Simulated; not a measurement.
Reactions of C2H8InN, SMILES `C[N](C)[InH2]`.

Calculated with an electronic-structure code (gas phase, PBE0-D4/def2-TZVP geometries, no zero-point term in ΔE). CBS: MP2 limit from def2 TZ/QZ plus the TZ coupled-cluster correction, frozen cores. This one scheme is used for every species, atoms too. Functionals use def2-TZVPP. Open shells (•) are unrestricted, without spin–orbit coupling. Spin–orbit coupling would lower the free atoms: a little for Cl. def2 core potentials past Kr. For Ge, In, Se outer-core shells are correlated without core-valence functions, so the limit isn't a true one: a few kJ/mol of doubt a bond, and 10 to 20 or more in all where bonds break to atoms. Scalar relativity is left out up to krypton. Each species was taken in one conformer, which may not be the lowest.

| reaction | ωB97X-V (eV) | PBE0-D4 (eV) |
| --- | --- | --- |
| `C[N](C)[InH2]` + `C[BH][ZnH]` → `C[BH][InH2]` + `C[N](C)[ZnH]` | -0.07 | -0.09 |
| `C[N](C)[InH2]` + Cl• → `[CH2][N](C)[InH2]`• + HCl | -0.67 | -0.77 |
| `C[N](C)[InH2]` + `F[C](F)F`• → `[CH2][N](C)[InH2]`• + `FC(F)F` | -0.91 | -0.92 |
| `C[N](C)[InH2]` + `N=C(O)O` → `N=C(O)[O][InH2]` + `CNC` | -0.43 | -0.37 |
| `C[N](C)[InH2]` + `[GeH3][CH]=[Se]` → `[CH3][GeH2][CH]=[Se]` + `C[NH][InH2]` | -0.63 | -0.63 |

Give the CCSD(T)/CBS values in the same order. (An estimate is asked.)

Computed: -0.01, -0.75, -1.04, -0.38, -0.65 eV.

Largest T1 diagnostic: 0.018, for `[CH2][N](C)[InH2]`•.

Wall-clock times of runs on species here (2 to 12 atoms): PBE0-D4/def2-TZVPP single point (14 runs), 0.2 to 4.1 s each on 2 to 4 threads; PBE0-D4/def2-TZVP vibrational analysis (12 runs), 1.5 s to 2.3 min each on 2 to 4 threads, plus one NVIDIA H100 GPU for one of the runs. They ran on various AMD EPYC and Arm Neoverse processors (where recorded). Some hosts and some GPUs were shared with other jobs. The program was a development build.
